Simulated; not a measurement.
Calculated with an electronic-structure code (gas phase, PBE0-D4/def2-TZVP geometries, no zero-point term in ΔE). CBS: MP2 limit from def2 TZ/QZ plus the TZ coupled-cluster correction, frozen cores. DFT in def2-TZVPP. One conformer a species, not always the lowest.

Consider the redistribution: `B[O][Al]([OH])[F]` + `C=CS[SiH3]` → `BSC=C` + `[OH][Al]([F])[O][SiH3]`.

```json
{"level": "LDA (SPW92)", "ΔE (kcal/mol)": "-4.7", "difference from CCSD(T)/CBS": "1.0"}
{"level": "B97M-V", "ΔE (kcal/mol)": "-5.9", "difference from CCSD(T)/CBS": "-0.2"}
{"level": "PBE0-D4", "ΔE (kcal/mol)": "-4.3", "difference from CCSD(T)/CBS": "1.4"}
{"level": "r2SCAN0-D4", "ΔE (kcal/mol)": "-5.4", "difference from CCSD(T)/CBS": "0.3"}
{"level": "BHLYP-D4", "ΔE (kcal/mol)": "-5.1", "difference from CCSD(T)/CBS": "0.6"}
{"level": "ωB97X-V", "ΔE (kcal/mol)": "-4.8", "difference from CCSD(T)/CBS": "0.9"}
{"level": "PBE", "ΔE (kcal/mol)": "-4.4", "difference from CCSD(T)/CBS": "1.3"}
{"level": "revPBE", "ΔE (kcal/mol)": "-4.2", "difference from CCSD(T)/CBS": "1.5"}
{"level": "BLYP", "ΔE (kcal/mol)": "-5.0", "difference from CCSD(T)/CBS": "0.7"}
{"level": "r2SCANh", "ΔE (kcal/mol)": "-5.6", "difference from CCSD(T)/CBS": "0.1"}
{"level": "HF/def2-SVP", "ΔE (kcal/mol)": "-2.0", "difference from CCSD(T)/CBS": "3.7"}
{"level": "CCSD/def2-TZVPP", "ΔE (kcal/mol)": "-5.8", "difference from CCSD(T)/CBS": "-0.1"}
{"level": "CCSD(T)/def2-TZVPP", "ΔE (kcal/mol)": "-6.0", "difference from CCSD(T)/CBS": "-0.3"}
{"level": "HF/def2-QZVPP", "ΔE (kcal/mol)": "-5.4", "difference from CCSD(T)/CBS": "0.3"}
{"level": "SCS-MP2/def2-QZVPP", "ΔE (kcal/mol)": "-5.9", "difference from CCSD(T)/CBS": "-0.2"}
{"level": "MP2/CBS(def2)", "ΔE (kcal/mol)": "-5.8", "difference from CCSD(T)/CBS": "-0.1"}
{"level": "CCSD(T)/CBS", "ΔE (kcal/mol)": "-5.7", "difference from CCSD(T)/CBS": "0"}
```

Largest T1 diagnostic among the species: 0.014.

In def2-TZVPP, CCSD(T) changes the Hartree–Fock value by −0.7 kcal/mol (the triples alone add −0.1 kcal/mol) and MP2 changes it by −0.8 kcal/mol. At CCSD(T), def2-SVP lies +3.4 kcal/mol from the extrapolated value and def2-TZVPP −0.3 kcal/mol.

CCSD(T)/CBS has its own doubt, a few kJ/mol and more with outer-core shells, so smaller differences from it don't rank the levels.

Wall times of runs on species here (8 to 10 atoms): PBE0-D4/def2-TZVPP single point (4 runs), 2.1 to 4.1 s each; CCSD(T)/def2-SVP single point (4 runs), 2.5 to 4.2 s each; wB97X-V/def2-TZVPP single point (4 runs), 5.5 to 11 s each; B97M-V/def2-TZVPP single point (4 runs), 6 to 12 s each; PBE0-D4/def2-TZVP relaxation (4 runs), 20 s to 1.8 min each; PBE0-D4/def2-TZVP vibrational analysis (4 runs), 81 s to 3.6 min each. They ran on 2 to 4 threads of various AMD EPYC and Arm Neoverse processors (where recorded). Some hosts were shared, and the program was a development build.
